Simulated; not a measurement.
A set of 12 reactions (hydrogen abstraction), with CCSD(T)/CBS values in kJ/mol:

| reaction | ΔE |
| --- | --- |
| `NBO` + `[SiH3]`• → `N[B]O`• + SiH₄ | 64.7 |
| `[SiH3]OBS` + Cl• → `[SiH3]O[B]S`• + HCl | 0.4 |
| `[CH3][GeH3]` + H• → `[CH3][GeH2]`• + H₂ | -76.7 |
| `[CH3][GaH][Cl]` + `[SiH3]`• → `[CH3][Ga][Cl]`• + SiH₄ | -51.3 |
| `[F][AlH][O][SiH3]` + F• → `[F][Al][O][SiH3]`• + H–F | -217.0 |
| `C=CCN` + `F[C](F)F`• → `C=CC[NH]`• + `FC(F)F` | -27.3 |
| `[SiH2]` + `[CH3]`• → `[SiH]`• + CH₄ | -135.4 |
| `[Cl][InH2]` + Cl• → `[Cl][InH]`• + HCl | -139.8 |
| `[SiH2]` + `F[C](F)F`• → `[SiH]`• + `FC(F)F` | -141.5 |
| `[CH3][GaH][Cl]` + `[CH3]`• → `[CH3][Ga][Cl]`• + CH₄ | -116.7 |
| `F[SiH](Cl)[GeH3]` + `[CH3]`• → `F[Si](Cl)[GeH3]`• + CH₄ | -70.7 |
| `[CH3][GaH][Cl]` + `[OH]`• → `[CH3][Ga][Cl]`• + H₂O | -173.9 |

Calculated with an electronic-structure code (gas phase, PBE0-D4/def2-TZVP geometries, no zero-point term in ΔE). CCSD(T)/CBS adds triple-zeta CCSD(T) − MP2 to the extrapolated MP2 energy (def2 sets, frozen cores). Small cases extrapolate CCSD(T) itself. Functionals use def2-TZVPP. HSE06 is defined as in plane-wave codes. Open shells (•) are unrestricted, without spin–orbit coupling. Spin–orbit coupling would lower the free atoms: a little for Cl, F. Elements past krypton have def2 core potentials. Bonds to Ga, Ge, In are less sure, by a few kJ/mol each and by 10 to 20 or more in all where they break to atoms, as the def2 sets lack core-valence functions. Scalar relativity is left out up to krypton. One conformer a species, not always the lowest.

(1) Give the mean, mean absolute and largest difference (level minus CCSD(T)/CBS, kJ/mol) for: LDA (SPW92), B97M-V, r2SCANh-D4, r2SCAN0-D4, HSE06-D4, PBE0, r2SCANh, CCSD(T)/def2-SVP, HF/def2-TZVPP, MP2/def2-TZVPP, CCSD(T)/def2-TZVPP, HF/def2-QZVPP, MP2/def2-QZVPP, SCS-MP2/def2-QZVPP. (Estimate.)

The largest T1 diagnostic in the set is 0.034, for `[SiH]`• (customary mark 0.045).

CCSD(T)/CBS is a level of theory with its own doubt, and the functionals carry their triple-zeta basis error, so these figures describe this set and don't rank the functionals.

Answers

(1) The calculation gave: 
```csv
level,mean,mean absolute,largest
LDA (SPW92),-22.2,27.7,-74.0
B97M-V,3.0,8.0,28.2
r2SCANh-D4,-0.9,6.0,-14.0
r2SCAN0-D4,1.7,5.9,16.7
HSE06-D4,-3.5,5.8,-14.1
PBE0,-3.6,5.9,-13.8
r2SCANh,-1.1,6.1,-14.5
CCSD(T)/def2-SVP,9.5,11.5,46.1
HF/def2-TZVPP,26.8,33.1,104.4
MP2/def2-TZVPP,-3.3,8.0,-21.1
CCSD(T)/def2-TZVPP,2.5,3.4,12.8
HF/def2-QZVPP,26.5,32.6,102.3
MP2/def2-QZVPP,-4.9,9.6,-29.1
SCS-MP2/def2-QZVPP,0.2,2.9,6.1
```

Wall-clock times of runs on species here (2 to 11 atoms): CCSD(T)/def2-SVP single point (29 runs), 0.1 to 9.5 s each on 2 to 4 threads; HSE06-D4/def2-TZVPP single point (9 runs), 0.45 to 4.2 s each on 2 threads; r2SCAN0-D4/def2-TZVPP single point (29 runs), 0.15 to 7.5 s each on 2 to 4 threads; CCSD(T)/def2-QZVPP single point (15 runs), 0.15 to 44 s each on 2 to 4 threads, plus one NVIDIA H100 GPU for 2 of the runs; PBE0-D4/def2-TZVP relaxation (29 runs), 0.15 to 80 s each on 2 to 4 threads; PBE0-D4/def2-TZVP vibrational analysis (29 runs), 0.15 s to 2.2 min each on 2 to 4 threads. They ran on various AMD EPYC, Arm Neoverse and Intel Xeon processors (where recorded). Some hosts and some GPUs were shared, so the times are rough. The program was a development build.
